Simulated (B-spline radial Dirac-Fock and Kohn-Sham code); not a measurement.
# Elastic scattering of 200 keV electrons by the Mc atom

Level of theory: relativistic (Dirac) partial waves in the static field of the Dirac-Fock atom with Furness-McCarthy exchange, without polarisation or absorption potentials; a radial B-spline solver.

| θ (°) | dσ/dΩ (a₀²/sr) | Sherman function |
| --- | --- | --- |
| 0 | 1650 | 0.000 |
| 1 | 184 | 0.000 |
| 2 | 31.5 | 0.000 |
| 3 | 9.32 | 0.000 |
| 5 | 1.84 | 0.000 |
| 7 | 0.609 | 0.000 |
| 10 | 0.185 | -0.001 |
| 15 | 0.0466 | -0.003 |
| 20 | 0.0164 | -0.002 |
| 25 | 0.00714 | 0.006 |
| 30 | 0.00356 | 0.027 |
| 40 | 0.00120 | 0.099 |
| 50 | 0.000572 | 0.156 |
| 60 | 0.000362 | 0.122 |
| 70 | 0.000272 | 0.001 |
| 80 | 0.000221 | -0.162 |
| 90 | 0.000186 | -0.334 |
| 100 | 0.000159 | -0.495 |
| 110 | 0.000137 | -0.630 |
| 120 | 0.000120 | -0.725 |
| 130 | 0.000106 | -0.766 |
| 140 | 9.48e-05 | -0.741 |
| 150 | 8.66e-05 | -0.645 |
| 160 | 8.09e-05 | -0.478 |
| 170 | 7.76e-05 | -0.255 |
| 180 | 7.65e-05 | 0.000 |

Q: What integrated cross sections go with this distribution?

A: The total elastic cross section is 0.885 a₀², the first transport cross section 0.00362 a₀² and the second, weighted with (3/2) sin²θ, 0.00743 a₀². The mean deflection is ⟨1 − cos θ⟩ = 0.00409, and 0.088 % of the collisions scatter beyond 90°.

Values without a named source are computed, but for edge energies of neutral atoms, which are taken from tables.
